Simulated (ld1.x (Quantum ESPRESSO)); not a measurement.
# Scattering properties, PAW potential for U (Z = 92)

| Quantity | Value |
| --- | --- |
| Element | U (Z = 92) |
| Generator | ld1.x (Quantum ESPRESSO) 7.5 |
| Type | PAW |
| Functional | BLYP |
| Relativity | non-relativistic |
| Frozen core | [Xe] 4f14 |
| Valence charge | 24 |
| Reference configuration | 5d10 5f4 6s2 6p6 6d0 7s2 7p0 |
| Partial waves | 6s (bound): rcut 2.20, rcutus 2.45 bohr; 7s (bound): rcut 2.20, rcutus 2.45 bohr; 6p (bound): rcut 2.50, rcutus 3.30 bohr; 7p (bound, empty): rcut 2.50, rcutus 3.30 bohr; 5d (bound): rcut 1.30, rcutus 1.60 bohr; 6d (bound, empty): rcut 1.30, rcutus 1.60 bohr; 5f (bound): rcut 1.50, rcutus 1.80 bohr; 5f channel at 0.2 Ry: rcut 1.50, rcutus 1.80 bohr |
| Local potential | all-electron potential smoothed inside 3.36 bohr (lloc = -1) |
| Core correction | Bessel-smoothed model core inside 1.45 bohr |
| Augmentation charge | PSQ, inside the norm-conserving radii |

The phase is arctan(r·u′/u) with u = r·R(r), unwrapped; energies in Ry, scanned from -9 to 5 Ry. A pole is an energy at which the radial function vanishes at the test radius. The pseudo phase is shifted by a multiple of π to meet the all-electron one at the reference energy, and phase errors are pseudo minus all-electron; the curves can meet again beyond the range given. Levels narrower than the energy grid can be missing from the lists of poles.

For each channel, where are the poles, and over which energies does the pseudopotential scatter like the atom?

```json
{"channel": "s", "radius (bohr)": "3.66", "reference energy (Ry)": "-0.22", "poles, all-electron": "-2.39, 1.64", "poles, pseudo": "-2.39, 1.64", "unbroken range about the reference energy with phases within 0.05 rad": "below 3.8", "phase error 1 Ry above the reference energy (rad)": "-0.000"}
{"channel": "p", "radius (bohr)": "3.66", "reference energy (Ry)": "-0.09", "poles, all-electron": "-1.37, 2.42", "poles, pseudo": "-1.37, 1.27", "unbroken range about the reference energy with phases within 0.05 rad": "below 0.3", "phase error 1 Ry above the reference energy (rad)": "-0.253"}
{"channel": "d", "radius (bohr)": "3.66", "reference energy (Ry)": "-0.19", "poles, all-electron": "0.28, 4.05", "poles, pseudo": "0.29, 4.64", "unbroken range about the reference energy with phases within 0.05 rad": "below 1.3", "phase error 1 Ry above the reference energy (rad)": "+0.010"}
{"channel": "f", "radius (bohr)": "3.66", "reference energy (Ry)": "-0.43", "poles, all-electron": "-0.40, 2.41", "poles, pseudo": "-0.40, 2.45", "unbroken range about the reference energy with phases within 0.05 rad": "below 3.6", "phase error 1 Ry above the reference energy (rad)": "+0.000"}
```

The ghost test of this file was not conclusive. Its overlap operator is not positive definite in a basis up to 400 Ry (lowest eigenvalue s -0.04), so the file is unfit for use: the generalised eigenproblem breaks down once the basis is large enough, and its test numbers describe a broken file.

Phases in the d channel:

```tsv
E (Ry)	all-electron	pseudo
-9.00	1.479	1.479
-8.52	1.476	1.476
-8.04	1.473	1.473
-7.56	1.470	1.470
-7.08	1.467	1.467
-6.60	1.463	1.463
-6.12	1.458	1.458
-5.64	1.454	1.454
-5.16	1.448	1.448
-4.68	1.442	1.442
-4.20	1.434	1.434
-3.72	1.425	1.425
-3.24	1.413	1.413
-2.76	1.399	1.399
-2.28	1.379	1.379
-1.80	1.349	1.350
-1.32	1.299	1.299
-0.84	1.179	1.180
-0.36	0.342	0.344
0.12	-1.473	-1.471
0.60	-1.687	-1.681
1.08	-1.840	-1.819
1.56	-2.193	-2.079
2.04	-3.750	-3.212
2.52	-4.421	-4.285
3.00	-4.582	-4.517
3.48	-4.656	-4.610
3.96	-4.705	-4.663
4.44	-4.744	-4.700
4.92	-4.784	-4.730
```

Cost: the calculation behind this took 3.9 s (wall time) on one thread (processor not recorded).
